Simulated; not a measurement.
Trial structure: F2H2O2Si (intended: SMILES O[Si](O)(F)F), torsions set: H6-O1-Si2-F4 = 60 deg, F4-Si2-O3-H7 = -60 deg; pre-relaxed with PBE-D3(BJ)/def2-TZVP. The geometry shown is the pre-relaxed one.

```xyz
7

O     -0.5547     1.3768    -0.3833
Si     0.0698    -0.0290     0.1451
O     -0.1467    -1.0861    -1.0720
F     -0.6362    -0.5238     1.4962
F      1.6166     0.1171     0.5388
H     -0.5172     2.1371     0.2153
H      0.1683    -1.9922    -0.9401
```
Charge 0, spin multiplicity 1.

Level of theory: frozen-core MP2/def2-TZVP, restricted.

After 7 energy evaluations the energy has fallen by 1.67 kJ/mol and the intended bonds are there. The end point (C2v): first-order saddle, 104i cm⁻¹. The set torsions now read 58, -58°. The lowest imaginary mode moves mainly H7, H6. The symmetry of the start probably held the run here.
Pushed off the saddle, the structure relaxes by a further 0.23 kJ/mol and now the bonds are those of the previous point (now against before: another conformation, F–Si–O–H torsions 35/81° against 58°). The end point (C2): minimum. The set torsions now read 35, -81°.

Final geometry:
```xyz
7

O     -0.5060     1.3831    -0.3723
Si     0.0735    -0.0305     0.1526
O     -0.1701    -1.1027    -1.0309
F     -0.6410    -0.4513     1.5050
F      1.6155     0.0471     0.5174
H     -0.7492     2.0473     0.2791
H      0.3773    -1.8930    -1.0511
```

Another start of this set ends 1.21 kJ/mol lower at this level (same bonds; that end against this one: another conformation, H–O–Si–O torsions 38/167° against 158°; C1). Bonds are judged by distance (1.2 times the sum of covalent radii, 1.32 for bridging hydrogen, 1.5 where pieces are held stiffly; atoms across a flat four-ring of two O, N, S or halogen bridges, and doubly bridged s-block atoms, are not joined).
